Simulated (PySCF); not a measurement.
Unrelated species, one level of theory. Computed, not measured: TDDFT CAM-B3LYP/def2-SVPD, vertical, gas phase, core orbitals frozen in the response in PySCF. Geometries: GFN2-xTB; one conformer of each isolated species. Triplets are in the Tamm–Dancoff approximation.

Question: Rank by computed lowest singlet excitation energy, lowest first.
A. `C(CC(F)(F)F)#CC`
B. `FC(=O)CC(F)=O`
C. `COc1nccnc1C`
D. `C#C[C@@H]1SS[C@H]1OC`
E. `Cc1n[nH]c(C=O)c1C`
F. `C1C(NN)C1`
G. `C=C1C[C@H]1C(F)(F)F`
H. `COc1ccncp1`

Answer: D (2.86 eV), E (3.98 eV), H (4.15 eV), C (4.62 eV), B (5.98 eV), F (6.35 eV), A (6.60 eV), G (6.87 eV).

```csv
SMILES,S1 (eV),HOMO (eV),gap (eV),α (au),LUMO (eV),S1 mainly
C#C[C@@H]1SS[C@H]1OC,2.86,-7.26,6.81,101.1,-0.45,H→L (93%)
Cc1n[nH]c(C=O)c1C,3.98,-8.69,7.83,88.9,-0.86,H-2→L (93%)
COc1ccncp1,4.15,-8.36,7.81,93.0,-0.55,H-1→L (93%)
COc1nccnc1C,4.62,-8.14,8.12,88.2,-0.02,H-1→L (98%)
O=C(F)CC(=O)F,5.98,-11.35,11.19,42.2,-0.16,H→L (81%)
NNC1CC1,6.35,-7.98,9.45,52.9,1.47,H→L (83%)
CC#CCC(F)(F)F,6.60,-9.14,10.26,61.8,1.12,H→L+2 (63%)
C=C1C[C@H]1C(F)(F)F,6.87,-9.52,10.13,60.9,0.61,H-1→L (95%)
```

H and L stand for HOMO and LUMO.

Mean S1 by what the SMILES shows (count): a double or triple bond but no aromatic ring 5.58 eV (4); an aromatic ring 4.25 eV (3).

- `C#C[C@@H]1SS[C@H]1OC`: Löwdin shares by element: HOMO sulfur 88%; LUMO sulfur 78%, carbon 5% or more (atoms not listed hold the other 18%).
- `Cc1n[nH]c(C=O)c1C`: Löwdin shares by element: HOMO carbon 54% or more, nitrogen 16% or more (atoms not listed hold the other 30%); LUMO carbon 37% or more, oxygen 22%, nitrogen 11% or more (atoms not listed hold the other 30%).
- `COc1ccncp1`: Löwdin shares by element: HOMO phosphorus 34%, carbon 28% or more, oxygen 13% (atoms not listed hold the other 25%); LUMO carbon 45% or more, phosphorus 31% (atoms not listed hold the other 24%).
- `COc1nccnc1C`: Löwdin shares by element: HOMO carbon 48% or more, oxygen 18% (atoms not listed hold the other 34%); LUMO nitrogen 46%, carbon 29% or more (atoms not listed hold the other 25%).
- `O=C(F)CC(=O)F`: S1 has the pattern of n→π* at C=O.
- `NNC1CC1`: Löwdin shares by element: HOMO nitrogen 60%, carbon 25% or more (atoms not listed hold the other 15%); LUMO hydrogen 30% or more, carbon 20% or more (atoms not listed hold the other 50%).
- `CC#CCC(F)(F)F`: Löwdin shares by element: HOMO carbon 90% or more; LUMO carbon 60% or more (atoms not listed hold the other 40%).
- `C=C1C[C@H]1C(F)(F)F`: Löwdin shares by element: HOMO carbon 86% or more; LUMO carbon 67% or more (atoms not listed hold the other 33%).

Cost: 8 timed runs behind this (TDDFT CAM-B3LYP/def2-SVPD; inputs of 9 to 17 atoms) took 32 s to 3 min of wall time each (median 65 s), on one thread of Arm Neoverse N1 (where recorded). Some hosts were shared, so the times are rough.
